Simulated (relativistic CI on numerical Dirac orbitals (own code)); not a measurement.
Radial Dirac CI calculation of Am II: levels, rates and radial parameters.

Command:

```sh
python run_levels.py task.json out
```

Input:

```
atom Am  Z=95  charge=1  electrons=94
nucleus A=243  rms_radius_fm=5.9048
hamiltonian dirac-coulomb  breit=on  qed=on  c_scale=1
orbitals kli  potential=per-configuration
slater_scale 0.85
correlation p86
mixing on
configurations
  [Rn] 5f7 7s
  [Rn] 5f7 6d
  [Rn] 5f6 7s2
  [Rn] 5f6 6d 7s
  [Rn] 5f7 7p
  [Rn] 5f5 6d 7s2
  [Rn] 5f8
  [Rn] 5f7 8s
  [Rn] 5f7 9s
  [Rn] 5f5 7s 8s2
  [Rn] 5f7 10s
end
```

Hardware: one thread of Intel Xeon Platinum 8259CL, on a shared host. Rates were computed among at most 500 levels.

**Question.** How large is the problem, and how long does it take?

**Answer.** 15964 determinants at the lowest M give 15964 levels; 134 SCF iterations in all; about 89 s of CPU and 0.92 GiB at the peak.
